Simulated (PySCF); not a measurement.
Members of one series of related molecules.

All values: PBE0/pcSseg-1 (PySCF) at GFN2-xTB geometries, gas phase, one conformer each.

Question: Rank by the lowest IAO charge on any atom, lowest value first.
A. `N#C[C@@]1(F)CCC[SiH2][SiH2]1`
B. `C1C[C@@](F)(C#N)[SiH2]C[SiH2]1`
C. `C[Si@@H]1CCC[C@]1(F)C#N`
D. `CC[C@@H]1CC[C@](F)(C#N)[SiH2]1`
E. `N#C[C@]1(F)CCNC[SiH2]1`
F. `N#C[C@]1(F)CCC[SiH2]1`

Answer: B (-0.830 e), C (-0.719 e), F (-0.543 e), A (-0.522 e), E (-0.430 e), D (-0.414 e).

Question: Rank by dipole moment, highest first.
A. `[N:1]#[C:2][C@:3]1([F:4])[CH2:5][CH2:6][SiH2:7][CH2:8][SiH2:9]1` with C2–C3–C5–C6 172°, C3–C5–C6–Si7 66°, C5–C6–Si7–C8 -55°, C6–Si7–C8–Si9 47°
B. `[N:1]#[C:2][C@@:3]1([SiH2:4][F:5])[CH2:6][CH2:7][CH2:8][SiH2:9]1` with C2–C3–Si4–F5 -176°, C2–C3–C6–C7 77°, C3–C6–C7–C8 52°, C6–C7–C8–Si9 -38°, C7–C8–Si9–C3 14°
C. `[N:1]#[C:2][C@:3]1([F:4])[CH2:5][CH2:6][NH:7][CH2:8][SiH2:9]1` with C2–C3–C5–C6 -66°, C3–C5–C6–N7 -67°, C5–C6–N7–C8 68°, C6–N7–C8–Si9 -58°
D. `[N:1]#[C:2][C:3]1([F:4])[SiH2:5][CH2:6][CH2:7][CH2:8][SiH2:9]1` with C2–C3–Si5–C6 -72°, C3–Si5–C6–C7 -56°, Si5–C6–C7–C8 68°, C6–C7–C8–Si9 -68°

Answer: D (4.60 D), A (4.22 D), C (4.05 D), B (2.91 D).

Question: Rank by HOMO energy, highest first.
A. `N#C[C@]1(F)CCC[SiH2]1`
B. `N#C[C@]1(F)CCNC[SiH2]1`
C. `N#C[C@@]1(F)CC[SiH2][SiH2]1`
D. `C1[SiH2]C(C#N)(F)[SiH2]CC1`

Answer: B (-6.66 eV), D (-8.13 eV), C (-8.26 eV), A (-8.39 eV).

All values together:

```csv
SMILES,change,formula,μ (D),HOMO (eV),LUMO (eV),lowest IAO charge (e),highest IAO charge (e),lowest Hirshfeld charge (e),highest Hirshfeld charge (e)
N#C[C@]1(F)CCC[SiH2]1,parent,C5H8FNSi,4.65,-8.39,-0.31,-0.543 (C),+0.754 (Si),-0.216 (N),+0.359 (Si)
N#C[C@@]1([SiH2]F)CCC[SiH2]1,SiH2 inserted into a C-F bond,C5H10FNSi2,2.91,-8.32,-0.09,-0.550 (C),+1.109 (Si),-0.243 (N),+0.434 (Si)
N#C[C@@]1(F)CCC[SiH2][SiH2]1,SiH2 inserted into a Si-C bond,C5H10FNSi2,4.50,-8.34,-0.75,-0.522 (C),+0.455 (Si),-0.209 (N),+0.254 (Si)
N#C[C@@]1(F)CC[SiH2][SiH2]1,C replaced by Si,C4H8FNSi2,4.35,-8.26,-0.76,-0.527 (C),+0.447 (Si),-0.211 (N),+0.257 (Si)
N#CC1(F)[SiH2]CCC[SiH2]1,SiH2 inserted into a C-C bond,C5H10FNSi2,4.60,-8.13,-0.75,-0.544 (C),+0.766 (Si),-0.217 (N),+0.347 (Si)
N#C[C@@]1(F)CCCC[SiH2]1,CH2 inserted into a C-Si bond,C6H10FNSi,4.36,-8.34,-0.40,-0.545 (C),+0.763 (Si),-0.209 (N),+0.349 (Si)
C[Si@@H]1CCC[C@]1(F)C#N,H on Si replaced by CH3,C6H10FNSi,4.46,-8.22,-0.20,-0.719 (C),+0.907 (Si),-0.218 (N),+0.385 (Si)
CC[C@@H]1CC[C@](F)(C#N)[SiH2]1,H on C replaced by C2H5,C7H12FNSi,4.72,-8.21,-0.55,-0.414 (C),+0.731 (Si),-0.214 (N),+0.347 (Si)
N#C[C@]1(F)CCNC[SiH2]1,NH inserted into a C-C bond,C5H9FN2Si,4.05,-6.66,-0.47,-0.430 (C),+0.724 (Si),-0.208 (N),+0.335 (Si)
N#C[C@]1(F)CC[SiH2]C[SiH2]1,SiH2 inserted into a C-C bond,C5H10FNSi2,4.22,-8.37,-0.27,-0.830 (C),+0.770 (Si),-0.246 (C),+0.346 (Si)
```

Conformers: `[N:1]#[C:2][C@:3]1([F:4])[CH2:5][CH2:6][CH2:7][SiH2:8]1` with C2–C3–C5–C6 -160°, C3–C5–C6–C7 51°, C5–C6–C7–Si8 -40°, C6–C7–Si8–C3 16°; `[N:1]#[C:2][C@@:3]1([SiH2:4][F:5])[CH2:6][CH2:7][CH2:8][SiH2:9]1` with C2–C3–Si4–F5 -176°, C2–C3–C6–C7 77°, C3–C6–C7–C8 52°, C6–C7–C8–Si9 -38°, C7–C8–Si9–C3 14°; `[N:1]#[C:2][C@@:3]1([F:4])[CH2:5][CH2:6][CH2:7][SiH2:8][SiH2:9]1` with C2–C3–C5–C6 -172°, C3–C5–C6–C7 -76°, C5–C6–C7–Si8 70°, C6–C7–Si8–Si9 -51°; `[N:1]#[C:2][C@@:3]1([F:4])[CH2:5][CH2:6][SiH2:7][SiH2:8]1` with C2–C3–C5–C6 175°, C3–C5–C6–Si7 -50°, C5–C6–Si7–Si8 25°, C6–Si7–Si8–C3 1°; `[N:1]#[C:2][C:3]1([F:4])[SiH2:5][CH2:6][CH2:7][CH2:8][SiH2:9]1` with C2–C3–Si5–C6 -72°, C3–Si5–C6–C7 -56°, Si5–C6–C7–C8 68°, C6–C7–C8–Si9 -68°; `[N:1]#[C:2][C@@:3]1([F:4])[CH2:5][CH2:6][CH2:7][CH2:8][SiH2:9]1` with C2–C3–C5–C6 64°, C3–C5–C6–C7 69°, C5–C6–C7–C8 -69°, C6–C7–C8–Si9 58°; `[CH3:1][Si@@H:2]1[CH2:3][CH2:4][CH2:5][C@:6]1([F:7])[C:8]#[N:9]` with C1–Si2–C3–C4 -131°, Si2–C3–C4–C5 40°, C3–C4–C5–C6 -51°, C4–C5–C6–F7 -79°; `[CH3:1][CH2:2][C@@H:3]1[CH2:4][CH2:5][C@:6]([F:7])([C:8]#[N:9])[SiH2:10]1` with C1–C2–C3–C4 -177°, C2–C3–C4–C5 -167°, C3–C4–C5–C6 51°, C4–C5–C6–F7 -154°, C5–C6–Si10–C3 9°; `[N:1]#[C:2][C@:3]1([F:4])[CH2:5][CH2:6][NH:7][CH2:8][SiH2:9]1` with C2–C3–C5–C6 -66°, C3–C5–C6–N7 -67°, C5–C6–N7–C8 68°, C6–N7–C8–Si9 -58°; `[N:1]#[C:2][C@:3]1([F:4])[CH2:5][CH2:6][SiH2:7][CH2:8][SiH2:9]1` with C2–C3–C5–C6 172°, C3–C5–C6–Si7 66°, C5–C6–Si7–C8 -55°, C6–Si7–C8–Si9 47°.

Question: Give the shifts from the parent, `N#C[C@]1(F)CCC[SiH2]1`.

Answer: 
```tsv
SMILES	change in μ (D)	change in HOMO (eV)	change in LUMO (eV)
N#C[C@@]1([SiH2]F)CCC[SiH2]1	-1.74	+0.07	+0.22
N#C[C@@]1(F)CCC[SiH2][SiH2]1	-0.15	+0.05	-0.44
N#C[C@@]1(F)CC[SiH2][SiH2]1	-0.30	+0.13	-0.45
N#CC1(F)[SiH2]CCC[SiH2]1	-0.05	+0.26	-0.44
N#C[C@@]1(F)CCCC[SiH2]1	-0.29	+0.05	-0.09
C[Si@@H]1CCC[C@]1(F)C#N	-0.19	+0.17	+0.11
CC[C@@H]1CC[C@](F)(C#N)[SiH2]1	+0.07	+0.18	-0.24
N#C[C@]1(F)CCNC[SiH2]1	-0.60	+1.73	-0.16
N#C[C@]1(F)CC[SiH2]C[SiH2]1	-0.43	+0.02	+0.04
```

Time and hardware: 10 timed runs behind this (PBE0/pcSseg-1 NMR shielding; inputs of 16 to 22 atoms) took 74 s to 2.6 min of wall time each (median 2.1 min), on one thread of AMD EPYC or Intel Xeon at 2.5 GHz. The hosts were shared with other jobs, which can slow a run.
